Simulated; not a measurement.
All-electron atom: Mg4+ in [He] 2s2 2p4. Calculated with a radial shooting solver on a logarithmic mesh with Libxc functionals: scalar-relativistic Kohn-Sham, PBE, spin-polarised, spherical densities, finite nucleus; open shells are filled with parallel spins first; Fermi nuclear charge, rms radius 3.057 fm.

Unscreened Slater integrals over Kohn-Sham orbitals (cm^-1). They are taken over the spin-up orbitals. Empty in this configuration: 3s.

integral,value
"F0(2p,2p)",334570
"F2(2p,2p)",155320
"F0(2p,2s)",318540
"G1(2p,2s)",190200
"F0(2p,1s)",467220
"G1(2p,1s)",65002
"F0(2p,3s)",139060
"G1(2p,3s)",12791
"F0(2s,2s)",307980
"F0(2s,1s)",434240
"G0(2s,1s)",36045
"F0(2s,3s)",137690
"G0(2s,3s)",10110
"F0(1s,1s)",1582400
"F0(1s,3s)",155600
"G0(1s,3s)",5491.2
"F0(3s,3s)",105900

Derived for the open shells (J is the average intra-shell exchange parameter used in DFT+U). 2p: J = F2/5 = 31060 cm^-1; in LS coupling 1D lies 6 F2/25 = 37280 cm^-1 above 3P.

The run behind this needed 0.13 s (wall time) on one thread (processor not recorded).
